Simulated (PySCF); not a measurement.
Potential energy of ThC along the bond

Set-up: PySCF, spin-free X2C with a Gaussian nucleus, basis sets Th ANO-RCC-VDZP, C ANO-RCC-VDZP. Energies in eV from Th (6d2 7s2) + C in their ground configurations at the same level. State: triplet, about 0.3 electrons in the 5f shell (Mulliken).

```csv
R (Å),PBE,PBE0,UHF-CCSD(T)
1.700,-3.700,-3.441,
1.779,-4.706,-4.407,-3.720
1.858,-5.289,-4.947,-4.334
1.918,-5.517,-5.141,-4.584
1.977,-5.607,-5.194,-4.695
2.036,-5.587,-5.136,-4.691
2.115,-5.432,-4.929,-4.511
2.214,-5.091,-4.522,-4.141
2.333,-4.552,-3.922,-3.591
2.491,-3.747,-3.149,
```

Question: Put a parabola through the three lowest points of the PBE curve and estimate Re, k and ωe (reduced mass 11.41 u; 1 eV/Å² = 0.16022 mdyn/Å; ωe = 1302.8·√(k/μ) cm⁻¹).

Answer: Through R = 1.918, 1.977, 2.036 Å the second-order coefficient is 15.8 eV/Å², so Re ≈ 1.996 Å, k ≈ 5.06 mdyn/Å and ωe ≈ 868 cm⁻¹. A polynomial fit of higher order to the unrounded PBE energies gives Re = 1.994 Å, k = 4.62 mdyn/Å, ωe = 829 cm⁻¹; anharmonicity and rounding make the difference.

The higher-order fit for each curve: PBE: Re = 1.994 Å, ωe = 829 cm⁻¹, De = 5.61 eV; PBE0: Re = 1.973 Å, ωe = 871 cm⁻¹, De = 5.19 eV. UHF-CCSD(T) gave no clean fit.

Correlated steps freeze 35 core orbitals. Correlated levels converge slowly with the basis: in double zeta they bind strong bonds too weakly, by up to about 1 eV, and carry superposition errors of some tenths. ⟨S²⟩ of the unrestricted solution departs from its pure value on part of the curve, where spin states mix. Spin–orbit coupling is left out, which matters for elements this heavy, above all for dissociation energies. With d or f electrons several states lie close, and the lowest PBE0 determinant need not be the measured ground state.
